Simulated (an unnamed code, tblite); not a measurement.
Cost and result up the ladder for InEt2(NMe2) (C6H16InN) (24 atoms). Charge 0, multiplicity 1. Geometry: PBE0-D4/def2-SVP.

```xyz
24

In    0.296   -0.523   -0.258
C     1.194   -0.087   -2.192
C     0.171    0.159   -3.298
H     1.869   -0.916   -2.458
H     1.833    0.801   -2.049
H     0.658    0.406   -4.258
H    -0.463   -0.724   -3.481
H    -0.506    0.995   -3.058
C     0.136   -2.270    1.030
C     0.955   -2.162    2.312
H     0.431   -3.158    0.449
H    -0.935   -2.391    1.262
H     0.827   -3.049    2.956
H     2.034   -2.071    2.109
H     0.669   -1.285    2.915
N    -0.632    1.122    0.553
C    -1.372    1.088    1.780
C    -0.605    2.423   -0.050
H    -0.951    1.769    2.551
H    -1.382    0.075    2.212
H    -2.433    1.395    1.645
H    -0.021    2.418   -0.984
H    -1.622    2.797   -0.301
H    -0.150    3.189    0.615
```

The unnamed code on 4 threads of Intel Xeon 6975P-C on a shared host; xTB runs through tblite. Times are rough, summed over both states, and most runs start from the orbitals of an earlier one. PBE0-D4/def2-TZVP serves as the yardstick here, not as an exact answer. The other state is a triplet.

In the def2 sets In takes a core potential; there is no spin–orbit coupling. The xTB rows come from tblite. HOMO above LUMO, or a gap near zero within one spin, warns that the state may not be the lowest or that an electron is smeared out.

xTB has no spin-polarisation term.

| level | functions | wall time | vertical triplet (eV) | difference from PBE0-D4/def2-TZVP (eV) | remarks |
| --- | --- | --- | --- | --- | --- |
| GFN2-xTB | 53 | – | 3.12 | -0.27 | – |
| GFN1-xTB | 69 | – | 4.36 | 0.97 | – |
| PBE-D4/def2-TZVP | 363 | 11 s | 3.34 | -0.05 | gap within one spin near zero (triplet) |
| r2SCAN-D4/def2-TZVP (with forces) | 363 | 21 s | 3.25 | -0.14 | – |
| PBE0-D4/def2-TZVP | 363 | 31 s | 3.39 | 0.00 | – |
